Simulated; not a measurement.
All-electron atom: Pa2+ in [Rn] 5f2 7f1 (not the ground configuration). Method: Dirac Kohn-Sham, PBE, spin-unpolarised, spherical densities, point nucleus; open shells fill j = l - 1/2 first; computed with a radial shooting solver on a logarithmic mesh with Libxc functionals.

Normalised radial functions P(r) = r R(r) (large component), r in bohr:

r           5d3/2    5f7/2
0.002221   0.0004   0.0000
0.002648   0.0006   0.0000
0.003158   0.0008   0.0000
0.003766   0.0013   0.0000
0.004455   0.0019   0.0000
0.005312   0.0028   0.0000
0.006334   0.0043   0.0000
0.007553   0.0065   0.0000
0.008935   0.0097   0.0001
0.01065    0.0146   0.0001
0.0127     0.0221   0.0002
0.01515    0.0330   0.0004
0.01807    0.0490   0.0008
0.02137    0.0705   0.0014
0.02548    0.1015   0.0026
0.03039    0.1433   0.0046
0.03623    0.1971   0.0083
0.04286    0.2592   0.0140
0.05111    0.3320   0.0239
0.06095    0.4039   0.0396
0.07267    0.4596   0.0636
0.08666    0.4771   0.0983
0.1025     0.4352   0.1433
0.1222     0.3098   0.2026
0.1458     0.0967   0.2705
0.1738    -0.1791   0.3379
0.2056    -0.4449   0.3877
0.2452    -0.6418   0.4062
0.2924    -0.6680   0.3710
0.3486    -0.4737   0.2695
0.4157    -0.0799   0.1017
0.4918     0.3942  -0.1059
0.5864     0.8591  -0.3448
0.6992     1.1615  -0.5681
0.8338     1.2303  -0.7390
0.9863     1.0947  -0.8313
1.176      0.8269  -0.8497
1.402      0.5347  -0.7996
1.672      0.2946  -0.6996
1.994      0.1364  -0.5698
2.359      0.0544  -0.4364
2.813      0.0167  -0.3045
3.354      0.0039  -0.1941
4          0.0007  -0.1106
4.731      0.0001  -0.0566
5.642      0.0000  -0.0238
6.728      0.0000  -0.0080
8.022      0.0000  -0.0021
9.566      0.0000  -0.0004
11.32      0.0000  -0.0001
13.49      0.0000  0.0000
16.09      0.0000  0.0000
19.19      0.0000  0.0000
22.7       0.0000  0.0000
27.06      0.0000  0.0000
32.27      0.0000  0.0000

5d3/2: eigenvalue -115.76 eV, 2 radial nodes at r = 0.156, 0.428 bohr, <r> = 0.892 bohr, 90 % of the charge inside 1.30 bohr. 5f7/2 (empty): eigenvalue -20.392 eV, 1 radial node at r = 0.453 bohr, <r> = 1.52 bohr, 90 % of the charge inside 2.45 bohr.

Cost: the calculation behind this needed 0.33 s on one thread (processor not recorded).
